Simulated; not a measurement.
Reactions of `CS[SiH2][SiH3]`.

Gas-phase electronic energies from the program, PBE0-D4/def2-TZVP geometries. CCSD(T)/CBS is the MP2 limit (def2-TZVPP, def2-QZVPP) plus CCSD(T) − MP2 in def2-TZVPP, frozen cores. This one scheme is used for every species, atoms too. DFT in def2-TZVPP. Open shells (•) are unrestricted, without spin–orbit coupling. Spin–orbit coupling would lower the free atoms: a little for C, S, Si. For Ge outer-core shells are correlated without core-valence functions, so the limit isn't a true one: a few kJ/mol of doubt a bond, and 10 to 20 or more in all where bonds break to atoms. Scalar relativity is left out up to krypton. One conformer a species, not always the lowest.

```csv
reaction,r2SCAN-D4 (kcal/mol),HF/CBS(def2) (kcal/mol),CCSD(T)/CBS(def2) (kcal/mol)
`CS[SiH2][SiH3]` + `O[SiH2]F` → `F[SiH2]O[SiH2][SiH3]` + CH₃SH,-8.2,-15.2,-9.1
`CS[SiH2][SiH3]` + `O[SiH2]S` → `O[SiH2]S[SiH2][SiH3]` + CH₃SH,-0.6,0.0,-1.0
`CS[SiH2][SiH3]` + `FC([SiH3])B[SiH3]` → `FC([SiH3])[SiH2][SiH3]` + `CSB[SiH3]`,-4.7,-6.9,-6.0
`CS[SiH2][SiH3]` → C• + 8 H• + S• + 2 Si•,911.0,687.4,910.7
`CS[SiH2][SiH3]` → `[CH2]` (triplet) + `[SiH3][SiH2]S`,96.3,65.7,101.5
`CS[SiH2][SiH3]` + `B[S][AlH][NH2]` → `CS[SiH2][AlH][NH2]` + `BS[SiH3]`,12.4,13.5,12.4
`CS[SiH2][SiH3]` + `OBCl` → `[SiH3][SiH2]OBCl` + CH₃SH,-3.2,-9.4,-4.2
`CS[SiH2][SiH3]` + `[OH][GeH2][O][SiH3]` → `[SiH3][O][GeH2][O][SiH3]` + `CS[SiH3]`,-21.3,-30.3,-23.2
`CS[SiH2][SiH3]` + `NCN` → `CS[SiH](N)[SiH3]` + CH₃NH₂,-25.7,-24.8,-26.1
`CS[SiH2][SiH3]` + `Cc1ccno1` → `Cc1cc(C)on1` + `[SiH3][SiH2]S`,-7.5,-8.8,-7.4
```

Largest T1 diagnostic: 0.015, for `Cc1ccno1`.

Wall-clock times of runs on species here (3 to 14 atoms): PBE0-D4/def2-TZVPP single point (24 runs), 0.35 to 6.5 s each on 2 to 8 threads, plus one NVIDIA H100 GPU for 3 of the runs; PBE0-D4/def2-TZVP vibrational analysis (16 runs), 1.9 s to 3.2 min each on 2 to 8 threads, plus one NVIDIA H100 GPU for one of the runs. They ran on various AMD EPYC, Arm Neoverse and Intel Xeon processors (where recorded). Some hosts and some GPUs were shared with other jobs. The program was a development build.
